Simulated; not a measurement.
**Which is lower?**

The two ends of one reaction step of C$_{2}$H$_{17}$NSi$_{4}$Zn, singlet (PBE0-D4/def2-TZVP).

A:

```csv
atom,x (Å),y (Å),z (Å)
Zn1,-0.2121,-0.0325,-2.1103
C2,-3.0590,0.0803,-0.1689
C3,-1.0954,0.9877,-3.4825
H4,-2.2347,-0.5712,0.1226
N5,0.6254,-1.0467,-0.8267
Si6,1.1916,-0.5109,0.7073
Si7,0.3755,-1.7856,2.5006
Si8,3.5321,-0.4270,0.8802
Si9,0.4159,1.6888,0.9899
H10,-3.4911,-0.2702,-1.1063
H11,-2.6999,1.1022,-0.2941
H12,-3.8207,0.0632,0.6101
H13,-1.5528,1.8785,-3.0461
H14,-0.3916,1.3070,-4.2536
H15,-1.8831,0.3999,-3.9587
H16,0.8357,-2.0075,-1.0602
H17,0.8124,-3.2074,2.3954
H18,-1.1143,-1.7667,2.5278
H19,0.8758,-1.2446,3.7960
H20,3.9482,0.0057,2.2444
H21,4.0990,0.5348,-0.1078
H22,4.1381,-1.7629,0.6129
H23,0.0692,2.2185,-0.3688
H24,1.4493,2.5858,1.5740
H25,-0.8138,1.7808,1.8230
```

B:

```xyz
25
angstrom
Zn -1.3919 0.4998 -1.7642
C -3.1370 0.7045 -0.8780
C 0.1274 0.6777 -2.9965
H -1.4546 -1.4545 0.1861
N -0.5733 -1.1870 -0.2357
Si 0.6105 -0.4837 0.8773
Si 1.0133 -1.8318 2.7548
Si 2.6426 -0.2185 -0.2607
Si -0.1519 1.6109 1.5959
H -3.7378 -0.2052 -0.9885
H -3.7214 1.5291 -1.2934
H -3.0312 0.8927 0.1958
H -0.2043 0.9449 -4.0037
H 0.8122 1.4647 -2.6663
H 0.7071 -0.2472 -3.0771
H -0.2261 -1.9655 -0.7824
H 1.6356 -3.1228 2.3481
H -0.2613 -2.1339 3.4646
H 1.9313 -1.1329 3.6946
H 3.7351 -0.2592 0.7499
H 2.7225 1.0644 -1.0026
H 2.8302 -1.3522 -1.2079
H -0.3623 2.5252 0.4416
H 0.9025 2.1803 2.4792
H -1.4175 1.5003 2.3693
```

Basis: def2-TZVPP; cores frozen in the correlated methods. The 3s and 3p shells of Cu and Zn are frozen; filled d shells are correlated. B3LYP uses VWN-RPA correlation.

Task: Which structure is lower at CCSD(T), and by how much? (Judge from chemistry; the value comes from the calculation.)

Result: Computed: A, by 9.82 kcal/mol (electronic energy, against the other). By their contacts, A is a complex of CH₁₃NSi₄Zn ([CH3][Zn][NH][Si]([SiH3])([SiH3])[SiH3]) + CH₄ and B is a complex of Si₄NH₁₁ ([NH2][Si]([SiH3])([SiH3])[SiH3]) + C₂H₆Zn ([CH3][Zn][CH3]).

All methods give the same order:

```json
{"method": "SPW92", "E(B) − E(A) (kcal/mol)": "6.12"}
{"method": "PBE-D4", "E(B) − E(A) (kcal/mol)": "8.82"}
{"method": "BLYP-D4", "E(B) − E(A) (kcal/mol)": "10.03"}
{"method": "r2SCAN-D4", "E(B) − E(A) (kcal/mol)": "9.40"}
{"method": "B97M-V", "E(B) − E(A) (kcal/mol)": "10.97"}
{"method": "PBE0-D4", "E(B) − E(A) (kcal/mol)": "8.64"}
{"method": "B3LYP-D4", "E(B) − E(A) (kcal/mol)": "9.84"}
{"method": "r2SCAN0-D4", "E(B) − E(A) (kcal/mol)": "9.08"}
{"method": "BHLYP-D4", "E(B) − E(A) (kcal/mol)": "9.82"}
{"method": "CAM-B3LYP-D4", "E(B) − E(A) (kcal/mol)": "9.73"}
{"method": "wB97X-V", "E(B) − E(A) (kcal/mol)": "9.22"}
{"method": "wB97M-V", "E(B) − E(A) (kcal/mol)": "8.41"}
{"method": "B2PLYP", "E(B) − E(A) (kcal/mol)": "11.37"}
{"method": "PBE-QIDH", "E(B) − E(A) (kcal/mol)": "9.65"}
{"method": "RPA on PBE", "E(B) − E(A) (kcal/mol)": "10.15"}
{"method": "HF", "E(B) − E(A) (kcal/mol)": "13.48"}
{"method": "MP2", "E(B) − E(A) (kcal/mol)": "10.48"}
{"method": "CCSD", "E(B) − E(A) (kcal/mol)": "10.17"}
{"method": "CCSD(T)", "E(B) − E(A) (kcal/mol)": "9.82"}
```

No T1 diagnostic of these runs exceeds 0.015.

Labels in which every atom is bracketed show which atoms are joined, not bond orders.

For scale, one of the runs: CCSD(T)/def2-TZVPP, 563 basis functions, launched by `dft run in.yaml --threads 11 --pin off --events-out ev --progress --plain --max-ram 174080MiB --backend cuda --devices 0, --max-vram 75GiB`. Time: 44 s of wall clock on 11 CPU threads of an AMD EPYC 7R13 and one NVIDIA H100; the host was shared. Peak host memory: 1.6 GiB.
